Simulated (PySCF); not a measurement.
# Bonding in `CNC[Si@](N)(C#N)SC`

Compound: C4H11N3SSi.
Numbering: `[CH3:1][NH:2][CH2:3][Si@:4]([NH2:5])([C:6]#[N:7])[S:8][CH3:9]` (hydrogens: H10, H11, H12 on C1; H13 on N2; H14, H15 on C3; H16, H17 on N5; H18, H19, H20 on C9)

Geometry (GFN2-xTB, Å), atoms numbered from 1 in this order:
```
atom  x, y, z in Å
C1    -2.6902    0.2623    0.0071
N2    -1.7554   -0.8226   -0.2075
C3    -0.5530   -0.4119   -0.9185
Si4    0.5603    0.6228    0.2329
N5     0.5634   -0.1890    1.7435
C6    -0.0408    2.3990    0.2469
N7    -0.4469    3.4694    0.2815
S8     2.6056    0.8496   -0.4102
C9     3.1078   -0.8994   -0.4844
H10   -2.9789    0.7774   -0.9207
H11   -3.5859   -0.1325    0.4839
H12   -2.2391    1.0009    0.6701
H13   -2.2218   -1.5550   -0.7361
H14   -0.0226   -1.3197   -1.2121
H15   -0.7843    0.1411   -1.8432
H16   -0.2796   -0.6511    2.0457
H17    1.1036    0.1516    2.5229
H18    4.1867   -0.9066   -0.5966
H19    2.8216   -1.3996    0.4343
H20    2.6444   -1.3760   -1.3425
```

Bond orders from the PBE0/pcSseg-1 density (PySCF). The structure is a single GFN2-xTB conformer in the gas phase; no vibrational or solvent corrections.

Task: How far do the computed orders between heavy atoms stray from the drawn ones?

Result: The largest departure is 0.236, at Si4–C6 (drawn single, 0.764). Drawn single, order below 0.88: Si4–C6 (0.764).

Task: Give the Mayer order of every bond, beside its length.

Result: 
```json
{"bond": "C1–N2", "drawn as": "single", "length (Å)": "1.448", "Mayer order": "0.989"}
{"bond": "N2–C3", "drawn as": "single", "length (Å)": "1.456", "Mayer order": "0.993"}
{"bond": "C3–Si4", "drawn as": "single", "length (Å)": "1.907", "Mayer order": "0.889"}
{"bond": "Si4–N5", "drawn as": "single", "length (Å)": "1.715", "Mayer order": "1.095"}
{"bond": "Si4–C6", "drawn as": "single", "length (Å)": "1.875", "Mayer order": "0.764"}
{"bond": "C6–N7", "drawn as": "triple", "length (Å)": "1.145", "Mayer order": "2.915"}
{"bond": "Si4–S8", "drawn as": "single", "length (Å)": "2.156", "Mayer order": "1.030"}
{"bond": "S8–C9", "drawn as": "single", "length (Å)": "1.821", "Mayer order": "0.991"}
{"bond": "C1–H10", "drawn as": "single", "length (Å)": "1.100", "Mayer order": "0.957"}
{"bond": "C1–H11", "drawn as": "single", "length (Å)": "1.089", "Mayer order": "0.971"}
{"bond": "C1–H12", "drawn as": "single", "length (Å)": "1.090", "Mayer order": "0.944"}
{"bond": "N2–H13", "drawn as": "single", "length (Å)": "1.017", "Mayer order": "0.937"}
{"bond": "C3–H14", "drawn as": "single", "length (Å)": "1.092", "Mayer order": "0.946"}
{"bond": "C3–H15", "drawn as": "single", "length (Å)": "1.102", "Mayer order": "0.931"}
{"bond": "N5–H16", "drawn as": "single", "length (Å)": "1.008", "Mayer order": "0.929"}
{"bond": "N5–H17", "drawn as": "single", "length (Å)": "1.008", "Mayer order": "0.940"}
{"bond": "C9–H18", "drawn as": "single", "length (Å)": "1.085", "Mayer order": "0.958"}
{"bond": "C9–H19", "drawn as": "single", "length (Å)": "1.085", "Mayer order": "0.942"}
{"bond": "C9–H20", "drawn as": "single", "length (Å)": "1.085", "Mayer order": "0.950"}
```

By pair of heavy elements: C–N: lowest C1–N2 (0.989, 1.448 Å), highest C6–N7 (2.915, 1.145 Å). C–Si: lowest Si4–C6 (0.764, 1.875 Å), highest C3–Si4 (0.889, 1.907 Å); in 1 of the 1 pairs the longer bond (by over 0.003 Å) has the higher order (by 0.02 or more).

Task: Sum the orders of all bonds at each heavy atom with more than one neighbour and set the sums beside the valence in the SMILES.

Result: C1 3.861 (drawn 4), N2 2.919 (drawn 3), C3 3.759 (drawn 4), Si4 3.778 (drawn 4), N5 2.964 (drawn 3), C6 3.679 (drawn 4), S8 2.021 (drawn 2), C9 3.841 (drawn 4). Orders between atoms that aren't bonded are not in these sums.

The Mayer order sums products of elements of PS (density times overlap matrix) between the two atoms' basis functions, so it depends on the basis set.

Timing: the PBE0/pcSseg-1 NMR shielding run behind this (20 atoms in its input) took 88 s of wall time on one thread of Arm Neoverse N1, with a peak memory of 0.93 GiB. The host was shared, so the time is rough.
